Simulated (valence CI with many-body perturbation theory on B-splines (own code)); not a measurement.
# Ra VIII: key properties

Level of theory: valence CI with perturbative core correlation (CI+MBPT): three valence electrons over a frozen Dirac-Fock core [Xe] 4f14 5d10, a basis of 11 s, 11 p, 9 d, 7 f, 5 g, 2 h, 1 i functions for each j, with the one-electron correlation potential Σ1, the two-electron term Σ2, the three-electron term Σ3, Breit, model QED; selected CI, second order for the rest, scaled by the run's own slope (own B-spline code, finite nucleus).

No measured spectrum was set against this ion. As an estimate, levels hold to about 250 cm⁻¹ or 0.2 % of their energy and the worst to 1 %, as in measured heavy ions of charge 2 to 7; those with d or f electrons hold less well. Core correlation moves these levels by up to 16000 cm⁻¹, and in measured spectra 5 to 20 % of such shifts remained as error; rates that hang on mixing are uncertain with them. The list stops below the first excitations out of the core.

Levels are named by their leading jj configuration (3d3/2^4 stands for four electrons in 3d with j = 3/2), which in mixed levels can hold well under half, so a name can repeat and another be missing.

Rates and lifetimes use the calculated energies. Strong lines usually hold to 10 to 20 %, long lifetimes can be off by a factor of two.

Question: What is the ground level?

Answer: (6s^2 6p1/2) J=1/2, composition 99 % 6s2.6p 2P°, g = 0.665.

Question: Name the longest-lived excited levels whose lifetime is computed, and their main decay.

Answer: (5f7/2 6s 6p3/2) J=11/2 at 375260 cm⁻¹ lives 488 μs, mostly by M1 to (5f7/2 6s 6p1/2) J=9/2; (6s^2 6p3/2) J=3/2 at 64540 cm⁻¹ lives 380 μs, mostly by M1 to (6s^2 6p1/2) J=1/2; (5f7/2 6s^2) J=7/2 at 199190 cm⁻¹ lives 12.2 μs, mostly by E1 to (6s 6p1/2 6p3/2) J=5/2.

Question: How well does LS coupling describe the low levels?

Answer: Among the lowest 20 levels the leading LS term, summed over configurations, holds 76 % on average. For single configurations the figures are 73 % in LS and 85 % in jj coupling. Terms mix most in the J = 7/2 level at 317580 cm⁻¹, where the leading one holds 37 %.

Question: Among levels below 379500 cm⁻¹, which E1 lines absorb most strongly from the ground level?

Answer: to (6s^2 6d3/2) J=3/2 at 39.35 nm, f = 1.47; to (6s 6p1/2 6p3/2) J=1/2 at 47.41 nm, f = 0.652; to (6s 6p1/2 6p3/2) J=3/2 at 49.03 nm, f = 0.460.

Question: Where does the other parity begin?

Answer: At (6s 6p1/2^2) J=1/2, 128630 cm⁻¹.

The calculation behind this took 2.6 min of wall time on one thread of Intel Xeon at 2.3 GHz. The host was shared with other jobs.
